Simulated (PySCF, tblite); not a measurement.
Isomers of C2H10O2SSi2, one GFN2-xTB conformer each. Single-point energies are computed at PBE0/pcSseg-1 (PySCF, gas phase, no added dispersion term), electronic only.

Question: Rank them by PBE0/pcSseg-1 energy, lowest first (kJ/mol).
A. `[OH:1][CH2:2][CH2:3][O:4][SiH2:5][S:6][SiH3:7]` with H–O1–C2–C3 168°, O1–C2–C3–O4 -63°, C2–C3–O4–Si5 40°, C3–O4–Si5–S6 172°, O4–Si5–S6–Si7 5°
B. `[CH3:1][S:2][Si@@H:3]([CH3:4])[O:5][SiH2:6][OH:7]` with C1–S2–Si3–C4 -178°, S2–Si3–O5–Si6 -31°, Si3–O5–Si6–O7 27°, O5–Si6–O7–H -42°
C. `[CH3:1][S:2][SiH2:3][CH2:4][SiH:5]([OH:6])[OH:7]` with C1–S2–Si3–C4 -179°, S2–Si3–C4–Si5 67°, Si3–C4–Si5–O6 93°, C4–Si5–O6–H -151°, C4–Si5–O7–H -43°
D. `[CH3:1][O:2][SiH2:3][Si@H:4]([OH:5])[S:6][CH3:7]` with C1–O2–Si3–Si4 177°, O2–Si3–Si4–O5 180°, Si3–Si4–O5–H -160°, Si3–Si4–S6–C7 -64°
E. `[CH3:1][O:2][SiH:3]([O:4][CH3:5])[S:6][SiH3:7]` with C1–O2–Si3–O4 57°, O2–Si3–O4–C5 -171°, O2–Si3–S6–Si7 -48°
F. `[CH3:1][O:2][SiH2:3][S:4][Si@H:5]([CH3:6])[OH:7]` with C1–O2–Si3–S4 -177°, O2–Si3–S4–Si5 -40°, Si3–S4–Si5–C6 164°, S4–Si5–O7–H -27°

Answer: B (0.0), F (66.5), C (93.2), E (157.7), D (230.9), A (273.5).

As drawn, the lowest has an Si–C bond, which the highest lacks. GFN2-xTB itself gives, in the same order: 0.0, 80.3, 167.0, 92.0, 176.7, 196.9. Both levels put the same isomer lowest; measured from each level's own lowest isomer, the values differ by up to 76.6 kJ/mol (OCCO[SiH2]S[SiH3]: 196.9 against 273.5).

Q: Which frontier levels, dipoles and rotational constants go with these structures?

A: 
| SMILES | HOMO (eV, PBE0/pcSseg-1) | LUMO (eV) | dipole (D) | A, B, C (MHz) |
| --- | --- | --- | --- | --- |
| CS[Si@@H](C)O[SiH2]O | -7.01 | 0.63 | 0.80 | 1694, 1169, 812.5 |
| CO[SiH2]S[Si@H](C)O | -7.30 | 0.06 | 2.64 | 2472, 932.1, 716.5 |
| CS[SiH2]C[SiH](O)O | -6.93 | 0.16 | 1.44 | 2873, 756.3, 674.7 |
| CO[SiH](OC)S[SiH3] | -7.41 | 0.17 | 0.52 | 1908, 1049, 757.1 |
| CO[SiH2][Si@H](O)SC | -6.57 | -0.79 | 1.79 | 1857, 979.2, 685.2 |
| OCCO[SiH2]S[SiH3] | -6.76 | 0.29 | 5.27 | 3074, 795.3, 656.3 |

Q: What happens when harmonic zero-point energies from GFN2-xTB frequencies are added?

A: 
```tsv
SMILES	ZPE (kJ/mol)	electronic (kJ/mol)	with ZPE (kJ/mol)
CS[Si@@H](C)O[SiH2]O	311.0	0.0	0.0
CO[SiH2]S[Si@H](C)O	313.9	66.5	69.5
CS[SiH2]C[SiH](O)O	309.9	93.2	92.2
CO[SiH](OC)S[SiH3]	310.2	157.7	156.9
CO[SiH2][Si@H](O)SC	311.4	230.9	231.3
OCCO[SiH2]S[SiH3]	307.6	273.5	270.2
```

The zero-point energies span 6.3 kJ/mol. The order is unchanged.

Wall time of the runs with 17 atoms in the input: PBE0/pcSseg-1 NMR shielding in PySCF (6 runs), 83 s to 2 min each. They ran on one thread of Intel Xeon at 2.5 GHz. Each time covers all that its run computed. The hosts were shared, so the times are rough.
